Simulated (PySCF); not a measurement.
# cyclo-(H2SnNMe)2: computed shieldings and shifts

cyclo-(H2SnNMe)2, C2H10N2Sn2, point group C2v.

Geometry:
```json
{"atom": "Sn1", "x (Å)": "1.361", "y (Å)": "-0.017", "z (Å)": "0.714"}
{"atom": "H2", "x (Å)": "2.125", "y (Å)": "1.493", "z (Å)": "1.065"}
{"atom": "H3", "x (Å)": "2.339", "y (Å)": "-1.321", "z (Å)": "1.268"}
{"atom": "N4", "x (Å)": "-0.624", "y (Å)": "-0.153", "z (Å)": "1.210"}
{"atom": "C5", "x (Å)": "-1.283", "y (Å)": "0.104", "z (Å)": "2.462"}
{"atom": "Sn6", "x (Å)": "-1.364", "y (Å)": "-0.129", "z (Å)": "-0.701"}
{"atom": "H7", "x (Å)": "-2.285", "y (Å)": "-1.517", "z (Å)": "-1.137"}
{"atom": "H8", "x (Å)": "-2.194", "y (Å)": "1.308", "z (Å)": "-1.184"}
{"atom": "N9", "x (Å)": "0.625", "y (Å)": "-0.228", "z (Å)": "-1.188"}
{"atom": "C10", "x (Å)": "1.279", "y (Å)": "-0.041", "z (Å)": "-2.455"}
{"atom": "H11", "x (Å)": "-0.714", "y (Å)": "-0.314", "z (Å)": "3.312"}
{"atom": "H12", "x (Å)": "-2.275", "y (Å)": "-0.382", "z (Å)": "2.505"}
{"atom": "H13", "x (Å)": "-1.447", "y (Å)": "1.178", "z (Å)": "2.689"}
{"atom": "H14", "x (Å)": "2.290", "y (Å)": "-0.488", "z (Å)": "-2.459"}
{"atom": "H15", "x (Å)": "1.401", "y (Å)": "1.019", "z (Å)": "-2.763"}
{"atom": "H16", "x (Å)": "0.731", "y (Å)": "-0.546", "z (Å)": "-3.272"}
```

GIAO calculations in PySCF on the PBE0-D3(BJ)/def2-SVP structure: isolated species, scalar relativity only through the core potential, equivalent atoms averaged; basis pcSseg-1 (def2-TZVP on Sn).

Question: Give the isotropic shieldings (ppm) with B3LYP, PBE0.

Answer: 
```
                  atoms                       environment  B3LYP   PBE0
                  N4/N9        nitrogen bonded to C, 2 Sn  223.4  236.8
                 C5/C10           carbon bonded to N, 3 H  139.0  145.3
            H2/H3/H7/H8    hydrogen on a Sn bonded to 2 N  25.19  25.08
H11/H12/H13/H14/H15/H16  hydrogen on a carbon bonded to N  28.30  28.25
     HOMO–LUMO gap (eV)                                 –   4.40   4.86
```

Question: And the chemical shifts, against references computed in the same way?

Answer: 
| atoms | nucleus, reference | B3LYP | PBE0 |
| --- | --- | --- | --- |
| N4/N9 | $^{15}$N, NH3 | 40.1 | 28.9 |
| C5/C10 | $^{13}$C, TMS | 40.2 | 39.1 |
| H2/H3/H7/H8 | $^{1}$H, TMS | 6.19 | 6.19 |
| H11/H12/H13/H14/H15/H16 | $^{1}$H, TMS | 3.08 | 3.01 |

Question: Which part of the shielding of N4/N9 depends on the functional?

Answer: Diamagnetic: B3LYP 328, PBE0 328 ppm; paramagnetic: B3LYP -105, PBE0 -91 ppm. The diamagnetic part, set mainly by inner electrons, hardly moves; the paramagnetic part goes with low-lying magnetically allowed excitations and carries the spread.

Sn is described by an effective core potential, so it has no shielding of its own here; spin–orbit effects on the atoms bonded to it, which can be large, are absent, and the values of these neighbours are rough. Experimental scales use liquid or dissolved standards, which lie at an offset from isolated NH3 (liquid NH3: subtract about 20 ppm).

Wall-clock times with 16 atoms in the input: B3LYP/pcSseg-1 Sn:def2-TZVP NMR shielding, 45 s; PBE0/pcSseg-1 Sn:def2-TZVP NMR shielding, 71 s. They ran on one thread of Arm Neoverse V1. This isn't a like-for-like benchmark. The hosts were shared with other jobs, which can slow a run.
